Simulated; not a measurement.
Effect of the nuclear size on the protactinium ion Pa+, [Rn] 5f2 7s2. All-electron calculation, Dirac Kohn-Sham, LDA (Slater exchange, Perdew-Wang correlation), spin-unpolarised, spherical densities, finite nucleus; open shells fill j = l - 1/2 first; Fermi nuclear charge, rms radius 5.6995 fm. Program: a radial shooting solver on a logarithmic mesh with Libxc functionals. The rms radius is varied about that value; shifts are against it.

rms radius (fm)  total energy shift (eV)  density at nucleus (e/bohr^3)  1s1/2 shift (meV)  2s1/2 shift (meV)  6s1/2 shift (meV)  6p1/2 shift (meV)  7s1/2 shift (meV)  5f5/2 shift (meV)  7p1/2 (empty) shift (meV)
4.5995                              -115                      6.413e+06             -44700              -7450              -20.6               1.76              -2.14               4.28                      0.912
5.443                              -27.8                      5.845e+06             -10800              -1800              -4.99              0.425             -0.517               1.04                      0.220
5.6995                                 0                      5.698e+06              0.000              0.000              0.000              0.000              0.000              0.000                      0.000
6.2467                              61.2                      5.417e+06              23800               3960               11.0             -0.933               1.14              -2.28                     -0.485
7.0902                               160                       5.05e+06              62300              10400               28.8              -2.44               2.98              -5.97                      -1.27

Slopes of the eigenvalues against <r^2> in GHz/fm^2, as finite differences over the two radii next to the reference (eigenvalue slopes, not the field-shift constants of lines): 1s1/2 891000, 2s1/2 148000, 6s1/2 411, 6p1/2 -35.0, 7s1/2 42.6, 5f5/2 -85.3, 7p1/2 (empty) -18.2.

Cost: 5 timed runs behind this took 0.19 s of wall time each, on one thread (processor not recorded).
